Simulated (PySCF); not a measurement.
Ground-state electric properties of a mixed set of molecules.

All values: PBE0/def2-SVPD (PySCF) at PBE0-D3(BJ)/def2-SVP geometries, gas phase, one conformer each. Core orbitals are frozen in the response; Δα² is half the sum of the squared differences of the principal polarisabilities. The calculation is non-relativistic, for gallium and selenium too.

Task: Rank by dipole moment, highest first.
A. SeOF2 (`O=[Se](F)F`)
B. `[CH3:1][CH2:2][GaH2-:3][O+:4]([CH3:5])[CH3:6]` with C1–C2–Ga3–O4 -55°, C2–Ga3–O4–C5 -64°
C. `O=C=[N][Ga]([N]=C=O)[N]=C=O` (Ga(NCO)3)
D. TiMe2(OMe)2 (`C[O][Ti]([CH3])([CH3])[O]C`)
E. `[CH:1]#[C:2][SiH2:3][S:4][CH3:5]` with C2–Si3–S4–C5 58°

Result: B (3.96 D), A (2.76 D), D (2.18 D), E (1.80 D), C (0.11 D).

Task: Rank by HOMO energy, highest first.
A. `C[O][Ti]([CH3])([CH3])[O]C`
B. `C[CH2][GaH2-][O+](C)C`
C. `C#C[SiH2]SC`
D. `O=[Se](F)F`
E. `O=C=[N][Ga]([N]=C=O)[N]=C=O`

Result: B (-6.76 eV), C (-7.03 eV), A (-7.22 eV), E (-9.07 eV), D (-9.93 eV).

All values together:

```csv
SMILES,formula,μ (D),HOMO (eV),LUMO (eV),α (Å³),Δα (Å³),electrons,α per electron (Å³),ΔSCF removal energy (eV)
C[O][Ti]([CH3])([CH3])[O]C,C4H12O2Ti,2.18,-7.22,-0.98,15.50,1.09,74,0.210,–
O=C=[N][Ga]([N]=C=O)[N]=C=O,C3GaN3O3,0.11,-9.07,-2.09,12.99,8.52,94,0.138,–
C[CH2][GaH2-][O+](C)C,C4H13GaO,3.96,-6.76,0.21,13.20,1.17,76,0.174,–
C#C[SiH2]SC,C3H6SSi,1.80,-7.03,-0.62,12.31,4.06,54,0.228,9.08
O=[Se](F)F,F2OSe,2.76,-9.93,-2.53,4.69,1.20,60,0.078,–
```

Conformers: `[CH3:1][CH2:2][GaH2-:3][O+:4]([CH3:5])[CH3:6]` with C1–C2–Ga3–O4 -55°, C2–Ga3–O4–C5 -64°; `[CH:1]#[C:2][SiH2:3][S:4][CH3:5]` with C2–Si3–S4–C5 58°.

A dash marks a removal energy that wasn't run or isn't settled.

Run times: 5 timed runs behind this (TDDFT PBE0/def2-SVPD; inputs of 4 to 19 atoms) needed 6 s to 3.5 min of wall time each (median 37 s), on one thread of Arm Neoverse V2 or Intel Xeon at 2.5 GHz (where recorded). Some hosts were shared with other jobs.
